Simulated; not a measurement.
Species: Th LXXI. Configuration: [Ar] 3d2. Calculated with a radial shooting solver on a logarithmic mesh with Libxc functionals: Dirac Kohn-Sham, PBE, spin-unpolarised, spherical densities, finite nucleus; open shells fill j = l - 1/2 first; Fermi nuclear charge, rms radius 5.7848 fm.

Normalised radial functions P(r) = r R(r) (large component), r in bohr:

```
   r/bohr * 2s1/2, o 3d3/2, + 3d5/2 (the largest magnitude, 4.21, reaches the edge; | marks zero, & curves that meet)
 0.001179                             &       *
 0.001319                             &       *
 0.001463                             &        *
 0.001637                             &        *
 0.001816                             &         *
 0.002031                             &          *
 0.002254                             &          *
 0.002521                             &           *
 0.002797                             &           *
 0.003129                             &            *
 0.003472                             &            *
 0.003883                             &             *
 0.004309                             &             *
 0.004819                             &              *
 0.005348                             &              *
 0.005934                             &              *
 0.006637                             &              *
 0.007364                             &             *
 0.008237                             &             *
  0.00914                             &            *
  0.01022                             &          *
  0.01134                             &         *
  0.01269                             +o      *
  0.01408                             |&    *
  0.01575                             |& *
  0.01747                             *&
  0.01954                         *   |+o
  0.02169                      *      | &
  0.02426                  *          | +o
  0.02691               *             |  &
   0.0301           *                 |   &
   0.0334        *                    |   +o
  0.03736     *                       |    +o
  0.04146   *                         |      &
  0.04637  *                          |       +o
  0.05145  *                          |        +o
  0.05709   *                         |          +o
  0.06386    *                        |            &
  0.07085       *                     |             +o
  0.07925          *                  |               &
  0.08794             *               |                &
  0.09836                 *           |                 &
   0.1091                    *        |                 &
   0.1221                      *      |                 &
   0.1355                         *   |                &
   0.1515                          *  |               &
   0.1681                           * |             &
    0.188                            *|          o+
   0.2086                             *        &
   0.2334                             *      &
    0.259                             *    &
   0.2896                             *  &
   0.3214                             * &
   0.3595                             *&
   0.3989                             &+
   0.4461                             &
    0.495                             &
```

2s1/2: eigenvalue -25843 eV, 1 radial node at r = 0.0174 bohr, <r> = 0.0581 bohr, 90 % of the charge inside 0.0916 bohr. 3d3/2: eigenvalue -8458.2 eV, 0 radial nodes, <r> = 0.128 bohr, 90 % of the charge inside 0.196 bohr. 3d5/2 (empty): eigenvalue -8261.7 eV, 0 radial nodes, <r> = 0.133 bohr, 90 % of the charge inside 0.202 bohr.

The run behind this needed 0.06 s (wall time) on one thread (processor not recorded).
